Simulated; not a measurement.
One change: `C[SiH](F)CS` becomes `C[SiH](F)[ZnH]`.

PBE0-D4/def2-TZVP geometries, multiplicity 1. Each molecule was computed in one conformer, which needn't be the lowest.

Scalar relativity is left out up to krypton.

```csv
property,`C[SiH](F)CS`
HOMO energy (PBE/def2-TZVPP) / eV,-5.61
HOMO–LUMO gap (ωB97M-V/def2-TZVPP) / eV,11.29
LUMO energy (PBE/def2-TZVPP) / eV,-0.53
LUMO energy (ωB97M-V/def2-TZVPP) / eV,2.22
HOMO–LUMO gap (PBE/def2-TZVPP) / eV,5.08
size of the dipole moment (B3LYP/def2-TZVPP) / D,1.65
```

Question: What does the change do to each property? (Best estimate.)

Answer: The calculation gave: 
```
                                        property  `C[SiH](F)[ZnH]`  shift
               HOMO energy (PBE/def2-TZVPP) / eV             -6.00  -0.39
         HOMO–LUMO gap (ωB97M-V/def2-TZVPP) / eV              9.31  -1.98
               LUMO energy (PBE/def2-TZVPP) / eV             -2.06  -1.53
           LUMO energy (ωB97M-V/def2-TZVPP) / eV              0.20  -2.02
             HOMO–LUMO gap (PBE/def2-TZVPP) / eV              3.95  -1.13
size of the dipole moment (B3LYP/def2-TZVPP) / D              1.58  -0.07
```

With PBE0 the HOMO falls by 0.22 eV and the LUMO falls by 1.74 eV, so the gap narrows by about 1.52 eV. PBE moves the HOMO by -0.39 eV and ωB97M-V by -0.04 eV. Dipoles are sizes alone; their direction can turn.

B3LYP here is the variant with VWN-RPA as its local correlation; programs differ in this.

Positive LUMOs are unbound, so they and the gaps depend on the basis.

Wall-clock times of runs on species here (9 to 12 atoms): PBE0-D4/def2-TZVPP single point (2 runs), 2.3 to 4 s each; wB97M-V/def2-TZVPP single point (2 runs), 9 to 15 s each; PBE0-D4/def2-TZVP relaxation (2 runs), 14 to 38 s each. They ran on 4 threads of Arm Neoverse V1 or Arm Neoverse V2. The hosts were shared with other jobs. The program was a development build.
